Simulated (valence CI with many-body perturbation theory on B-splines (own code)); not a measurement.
## Which ion has this spectrum?

A relativistic CI+MBPT calculation for an atom or ion with 50 electrons gives these levels (cm⁻¹):

```tsv
J	Parity	E	g
4	even	0	0.80
2	even	60466	0.85
0	even	198523	
5	even	350230	0.95
4	even	383144	0.94
1	even	400360	0.29
6	even	407057	0.96
7	even	412723	0.97
3	even	416402	0.93
8	even	416534	0.98
2	even	421091	0.79
3	even	429992	1.07
2	even	446741	1.25
5	even	468910	1.03
```

The energies are calculated, and their last digits are not significant.

(1) Which is it?
A. Rg61+
B. Fl64+
C. Cn62+
D. Mc65+

Answers

(1) B. Fl64+, ground level (4f5/2^4) J=4.

Cost: the run behind this took 3.7 min of wall time on one thread of Intel Xeon at 2.3 GHz. The host was shared with other jobs.
